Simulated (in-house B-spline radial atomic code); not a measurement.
## U⁺: [Rn] 5f3 7s2

Method: Dirac-Kohn-Sham BLYP, spherical fractional occupations, Fermi nucleus of rms radius 5.8571 fm. Calculated with an all-electron radial atomic-structure program (B-spline basis).

Effective charges: Z_r = [3n² - l(l+1)]/(2<r>) from the radius, Z_e = n√(-2ε) from the energy, and Slater's rules. Values are occupation-weighted means over j. An effective charge above Z reflects the relativistic contraction of the inner shells.

| shell | electrons | ε (eV) | <r> (bohr) | Z_r | Z_e | Slater |
| --- | --- | --- | --- | --- | --- | --- |
| 1s | 2 | -115660 | 0.01366 | 109.80 | 92.20 | 91.70 |
| 2s | 2 | -21609 | 0.05655 | 106.10 | 79.71 | 87.85 |
| 2p | 6 | -18309 | 0.05258 | 95.09 | 73.37 | 87.85 |
| 3s | 2 | -5460 | 0.1472 | 91.69 | 60.10 | 80.75 |
| 3p | 6 | -4526.6 | 0.1505 | 83.05 | 54.72 | 80.75 |
| 3d | 10 | -3569.3 | 0.1383 | 75.91 | 48.59 | 70.85 |
| 4s | 2 | -1395.9 | 0.3201 | 74.97 | 40.52 | 64.25 |
| 4p | 6 | -1086 | 0.3427 | 67.12 | 35.74 | 64.25 |
| 4d | 10 | -732.15 | 0.3582 | 58.62 | 29.34 | 52.85 |
| 4f | 14 | -377.94 | 0.3552 | 50.68 | 21.08 | 41.45 |
| 5s | 2 | -315.43 | 0.668 | 56.14 | 24.07 | 34.35 |
| 5p | 6 | -218.19 | 0.7477 | 48.82 | 20.02 | 34.35 |
| 5d | 10 | -105.54 | 0.8853 | 38.97 | 13.93 | 20.85 |
| 6s | 2 | -54.705 | 1.473 | 36.66 | 12.03 | 11.70 |
| 6p | 6 | -31.054 | 1.801 | 29.43 | 9.06 | 11.70 |
| 5f | 3 | -10.284 | 1.471 | 21.41 | 4.35 | 13.30 |
| 7s | 2 | -9.8041 | 3.701 | 19.86 | 5.94 | 3.85 |

The least bound orbital is 7s1/2 at -9.804 eV, and it is also the most diffuse (<r> = 3.701 bohr). The part-filled 5f shell lies below the filled 7s shell in orbital energy.

Spin-orbit splittings of the orbital energies (j = l + 1/2 above j = l - 1/2 when positive): 2p 3828 eV, 3p 881.8 eV, 3d 179 eV, 4p 229.9 eV, 4d 42.29 eV, 4f 11.02 eV, 5p 54.41 eV, 5d 8.064 eV, 6p 8.977 eV, 5f 0.8458 eV.

For the 1s electron the small component carries 12.7 % of the norm, the zero-frequency Breit interaction raises the level by 511.2 eV, self-energy by 350.4 eV, and vacuum polarisation lowers it by 87.3 eV.

Time and hardware: the calculation behind this needed 1.9 s on one thread (processor not recorded).
